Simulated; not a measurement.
Input (CCSD(T)/6-31G):

Input:
```yaml
crystal:
  periodic: [false, false, false]
  atoms:
    - {symbol: C, position_ang: [-1.98109723, -0.73785349, -1.25188305]}
    - {symbol: C, position_ang: [-1.57252228, -0.02283271, -0.01000206]}
    - {symbol: C, position_ang: [-2.22176809, 1.28104148, 0.30426393]}
    - {symbol: C, position_ang: [-0.26139087, -0.35185158, 0.61954890]}
    - {symbol: C, position_ang: [0.94353031, 0.34415780, -0.07238206]}
    - {symbol: C, position_ang: [2.24196346, 0.02357112, 0.59509097]}
    - {symbol: C, position_ang: [3.24580563, -0.64192935, 0.03760171]}
    - {symbol: H, position_ang: [-1.63303858, -1.77324730, -1.25587590]}
    - {symbol: H, position_ang: [-1.56990811, -0.26107202, -2.15703995]}
    - {symbol: H, position_ang: [-3.06753407, -0.73962215, -1.37631747]}
    - {symbol: H, position_ang: [-2.04079688, 1.58502834, 1.33791440]}
    - {symbol: H, position_ang: [-1.84495443, 2.09535808, -0.33651120]}
    - {symbol: H, position_ang: [-3.30241257, 1.24198350, 0.14192032]}
    - {symbol: H, position_ang: [-0.26506125, -0.05592392, 1.67403054]}
    - {symbol: H, position_ang: [-0.08536408, -1.43122220, 0.59067434]}
    - {symbol: H, position_ang: [0.98142140, 0.04589595, -1.12281312]}
    - {symbol: H, position_ang: [0.77506373, 1.42584657, -0.05004952]}
    - {symbol: H, position_ang: [2.33651714, 0.35131205, 1.62805113]}
    - {symbol: H, position_ang: [3.19220065, -0.99081835, -0.98791362]}
    - {symbol: H, position_ang: [4.15674139, -0.85933826, 0.58049988]}
basis:
  gaussian:
    orbitals: 6-31G
magnetization: {spin_polarized: true, initial_magnetization: 1}
correlation: {method: ccsd_t, electrons: outside_noble_gas}
```

Output:

```
Functional definition: HF
integrals: 0.22 GiB planned
1305 factors; integrals over basis functions are off by at most 2.4e-4 eV
0.37 GiB of device memory are held for the factors and their scratch space
mean field: 0.45 GiB planned
mean field evaluation 1: about -7410.8649 eV, gradient 2.3e1 eV
mean field evaluation 2: about -7410.8624 eV, gradient 2.3e1 eV
mean field evaluation 4: about -7414.4814 eV, gradient 2.4e0 eV
mean field evaluation 8: about -7414.5478 eV, gradient 5.4e-2 eV
mean field evaluation 16: about -7414.5468 eV, gradient 2.4e-1 eV
mean field evaluation 32: about -7414.5551 eV, gradient 3.5e-2 eV
mean field evaluation 64: about -7414.5215 eV, gradient 3.4e-1 eV
mean field -7414.54990474 eV, -272.4796832366 hartree, gradient 1.4e-6 eV, S^2 0.803937; 3 other end points of the search recorded, 0 dependent functions left out
7 core orbitals not correlated
reference -7414.54990474 eV, -272.4796832366 hartree; 21, 20 occupied and 61, 62 virtual orbitals, 1305 factors
second order -16.59850974 eV of doubles, -0.00000000 eV of singles
coupled cluster: 1.31 GiB planned
cycle   1  -18.04883199 eV  change    -1.5e0 eV  update   1.0e-1
cycle   2  -18.79545764 eV  change   -7.5e-1 eV  update   4.3e-2
cycle   3  -18.94338257 eV  change   -1.5e-1 eV  update   1.9e-2
cycle   4  -18.95444966 eV  change   -1.1e-2 eV  update   1.0e-2
cycle   5  -18.95372656 eV  change    7.2e-4 eV  update   4.6e-3
cycle   6  -18.95347036 eV  change    2.6e-4 eV  update   1.9e-3
cycle   7  -18.95346622 eV  change    4.1e-6 eV  update   6.5e-4
cycle   8  -18.95349728 eV  change   -3.1e-5 eV  update   2.0e-4
cycle   9  -18.95349609 eV  change    1.2e-6 eV  update   7.1e-5
cycle  10  -18.95349461 eV  change    1.5e-6 eV  update   2.9e-5
coupled cluster: 1.31 GiB planned
perturbative correction -0.48706713 eV, -0.0178993868 hartree
Total energy: -7433.99046647 eV, -273.1941107030 hartree
```

It need not be the lowest isomer of its formula.
